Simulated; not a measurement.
Problem. Ds I, configuration [Rn] 5f14 6d9 7s1 (a chosen configuration; the ground configuration is not known). All-electron calculation, scalar-relativistic Kohn-Sham, r2SCAN, spin-polarised, spherical densities, finite nucleus; open shells are filled with parallel spins first (spin-orbit coupling, left out, can overturn this in heavy ions); meta-GGA in the generalised Kohn-Sham scheme; Fermi nuclear charge, rms radius 6.05 fm (estimated from 0.836 A^(1/3) + 0.57 fm). Program: a radial shooting solver on a logarithmic mesh with Libxc functionals. Some entries of the table are withheld. Estimate them.

| orbital | occ. | eigenvalue (Ry) | <1/r> (bohr^-1) |
|---|---|---|---|
| 1s up | 1 | -13457.72 | 178.5 |
| 1s down | 1 | -13457.72 | 178.5 |
| 2s up | 1 | -2717.965 | 42.19 |
| 2s down | 1 | -2717.962 | 42.19 |
| 2p up | 3 | -2068.592 | 30.61 |
| 2p down | 3 | -2068.589 | 30.61 |
| 3s up | 1 | -725.7009 | 15.11 |
| 3s down | 1 | -725.6997 | 15.11 |
| 3p up | 3 | -551.5875 | 11.97 |
| 3p down | 3 | -551.5863 | 11.97 |
| 3d up | 5 | -441.3726 | 10.80 |
| 3d down | 5 | -441.3702 | 10.80 |
| 4s up | 1 | -205.3490 | 6.605 |
| 4s down | 1 | -205.3456 | 6.605 |
| 4p up | 3 | -148.8624 | 5.433 |
| 4p down | 3 | -148.8596 | 5.433 |
| 4d up | 5 | -106.7171 | 4.863 |
| 4d down | 5 | -106.7136 | 4.863 |
| 4f up | 7 | -67.04279 | 4.502 |
| 4f down | 7 | -67.03932 | 4.502 |
| 5s up | 1 | -51.91536 | 3.100 |
| 5s down | 1 | -51.90757 | 3.100 |
| 5p up | 3 | -33.37807 | 2.559 |
| 5p down | 3 | -33.37123 | 2.559 |
| 5d up | 5 | -18.15874 | 2.184 |
| 5d down | 5 | -18.15161 | 2.184 |
| 6s up | 1 | -8.80283 | 1.391 |
| 6s down | 1 | -8.78452 | 1.393 |
| 5f up | 7 | -4.15498 | (1) |
| 5f down | 7 | -4.14366 | (2) |
| 6p up | 3 | (3) | (4) |
| 6p down | 3 | (5) | (6) |
| 7s up | 1 | -0.65312 | 0.4881 |
| 7s down | 0 | -0.52315 | 0.4769 |
| 6d up | 5 | -0.46825 | 0.6749 |
| 6d down | 4 | -0.37820 | 0.6807 |

Solution. 
(1) 5f up <1/r> (bohr^-1): 1.730
(2) 5f down <1/r> (bohr^-1): 1.731
(3) 6p up eigenvalue (Ry): -3.98072
(4) 6p up <1/r> (bohr^-1): 1.060
(5) 6p down eigenvalue (Ry): -3.93865
(6) 6p down <1/r> (bohr^-1): 1.066

Run time: the calculation behind this took 0.34 s of wall time on one thread (processor not recorded).
